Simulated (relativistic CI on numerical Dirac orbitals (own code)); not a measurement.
# Ne⁴⁺ to Og⁴⁺: a trend down a group

Computed by Dirac-Coulomb-Breit CI, orbitals from a KLI potential per configuration, QED by a radiative potential, valence Slater integrals scaled by 0.85 (own radial code, finite nucleus).

Each species is treated in one configuration, given outside its closed core. Radial values are for the open shell of highest l, unscaled and averaged over j; ζ includes the Breit term. Labels give the leading LS character, summed over repeated terms.

```
 Ion  Configuration  Its lowest level  LS weight (%)  g_J  g√(J(J+1))  ζ (cm⁻¹)  ⟨r⟩ (bohr)  ⟨r²⟩ (bohr²)
Ne⁴⁺            2p2              3P_0            100             0.00     777.8      0.7057        0.6124
Ar⁴⁺            3p2              3P_0            100             0.00      1348       1.344         2.087
Kr⁴⁺            4p2              3P_0             97             0.00      4930       1.614         2.952
Xe⁴⁺            5p2              3P_0             91             0.00      9569        1.96         4.305
Rn⁴⁺            6p2              3P_0             78             0.00     28010       2.101         4.927
Og⁴⁺            7p2              3P_0             71             0.00     74120        2.25         5.674
```

ζ grows 95-fold down the group, which carries the coupling from LS towards jj.

Timing: 6 timed runs behind this needed 0.07 to 0.29 s of wall time each (median 0.13 s), on one thread (processor not recorded).
